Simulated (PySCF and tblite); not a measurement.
The numbers below are computed, except where a source is named.
**Conformer ensemble of C7H15B, numbered as in [CH3:1][CH2:2][B:3]1[CH2:4][CH2:5][CH2:6][CH2:7][CH2:8]1**

Geometries PBE0-D3(BJ)/def2-SVP; weights from B3LYP-D3(BJ)/def2-SVPD (IEF-PCM, chloroform) energies and GFN2-xTB thermal corrections, with symmetry numbers and mirror pairs. Conformers within 3 kcal/mol (GFN2-xTB free energy) were kept, 6 at most. GIAO shieldings: PBE0/pcSseg-1 (IEF-PCM, chloroform). Couplings: B3LYP/pcSseg-1 with pcJ-1 on H, B (gas phase; spin-dipole term only for pairs with B, N, F, Si or P). Couplings are for ¹¹B, ¹H; a prime marks the second kind of pair between the same two sets of atoms. Shifts are against TMS (¹H), TMS (¹³C), BF3·OEt2 (¹¹B) at the same level. Run with PySCF (density fitting) and tblite.

Torsions listed: C1–C2–B3–C4. The 6-ring runs over atoms 3–4–5–6–7–8. Of a mirror pair one member is shown.

```tsv
conformer	shape	symmetry	E(GFN2) kcal/mol	E(DFT) kcal/mol	G(298.15 K) kcal/mol	weight %	dipole D
1	6-ring flattened chair (ring torsions 42, -60, 59, -40, 24, -25°); 164°	C1 (pair)	0.00	0.00	0.00	86.6	0.11
2	6-ring flattened chair (ring torsions -41, 60, -60, 41, -24, 24°); 91°	Cs	0.34	0.51	1.12	13.2	0.14
3	6-ring twist-boat (ring torsions -57, 36, 22, -56, 34, 21°); 10°	C1 (pair)	2.94	3.54	3.38	0.3	0.10
```

Weights (%) against temperature:

```json
{"T (K)": "250", "1": "89.1", "2": "10.8", "3": "0.1", "S(mix) cal/mol/K": "1.93"}
{"T (K)": "273.15", "1": "87.8", "2": "12.0", "3": "0.2", "S(mix) cal/mol/K": "1.97"}
{"T (K)": "298.15", "1": "86.6", "2": "13.2", "3": "0.3", "S(mix) cal/mol/K": "2.01"}
{"T (K)": "323.15", "1": "85.4", "2": "14.2", "3": "0.4", "S(mix) cal/mol/K": "2.05"}
{"T (K)": "373.15", "1": "83.2", "2": "15.8", "3": "0.9", "S(mix) cal/mol/K": "2.13"}
```

Averaged shifts at 298.15 K. ¹H: 1.51 (H5/H7, 4H), 1.45 (H6, 2H), 1.16 (H4/H8, 4H), 1.09 (H2, 2H), 0.95 (H1, 3H) ppm. ¹³C: 30.4 (C6), 27.9 (C4/C8), 26.9 (C5/C7), 24.2 (C2), 9.7 (C1) ppm. ¹¹B: 86.4 (B3) ppm.

Averaged couplings (Hz): ³J(H1,B3) 4.6, ²J(H2,B3) -5.4, ²J(B3,H4) -5.2, ³J(B3,H5) 3.9, ²J(H1,H1) -14.3, ³J(H1,H2) 8.5, ²J(H2,H2) -20.1, ⁴J(H2,H4) 1.4, ⁴J(H2,H4′) 1.9, ²J(H4,H4) -20.4, ³J(H4,H5) 8.3, ³J(H4,H5′) 6.8, ⁴J(H4,H6) -0.5, ⁴J(H4,H6′) 0.9, ⁴J(H4,H8) 4.3, ²J(H5,H5) -15.0, ³J(H5,H6) 3.4, ³J(H5,H6′) 9.1, ⁴J(H5,H7) 0.6, ²J(H6,H6) -15.1.

Coordinates of conformer 1 (Å):

```xyz
23

C     2.860   -1.101    0.463
C     2.026    0.068   -0.044
B     0.456   -0.071   -0.069
C    -0.437    1.219   -0.225
C    -1.863    0.976   -0.722
C    -2.501   -0.241   -0.060
C    -1.719   -1.521   -0.336
C    -0.275   -1.446    0.161
H     2.631   -1.333    1.515
H     3.941   -0.900    0.402
H     2.667   -2.018   -0.115
H     2.295    1.004    0.480
H     2.283    0.290   -1.102
H    -0.474    1.609    0.816
H     0.073    2.015   -0.794
H    -1.845    0.812   -1.815
H    -2.493    1.867   -0.564
H    -3.542   -0.356   -0.406
H    -2.559   -0.075    1.032
H    -2.243   -2.387    0.104
H    -1.715   -1.699   -1.427
H    -0.256   -1.534    1.271
H     0.324   -2.308   -0.180
```

Coordinates of conformer 2 (Å):

```xyz
23

C    -2.661   -0.460    1.141
C    -2.124   -0.202   -0.275
B    -0.550   -0.200   -0.191
C     0.274   -1.523   -0.403
C     1.679   -1.531    0.203
C     2.401   -0.202    0.003
C     1.651    0.963    0.642
C     0.244    1.134    0.063
H    -2.336    0.320    1.848
H    -2.311   -1.426    1.538
H    -3.762   -0.480    1.163
H    -2.497   -0.991   -0.951
H    -2.518    0.762   -0.640
H    -0.303   -2.424   -0.130
H     0.348   -1.577   -1.512
H     2.284   -2.356   -0.209
H     1.603   -1.728    1.287
H     2.522   -0.010   -1.079
H     3.421   -0.263    0.417
H     1.574    0.777    1.728
H     2.236    1.892    0.539
H    -0.351    1.875    0.624
H     0.314    1.563   -0.961
```

Shifts are unscaled: against experiment ¹³C can be off by 15 ppm or more and ¹H by 0.8 ppm.

Search and properties took 9.8 min on 1 thread of Intel Xeon (shared host) (rough), launched as `OMP_NUM_THREADS=1 python ens_run.py task.json out`.
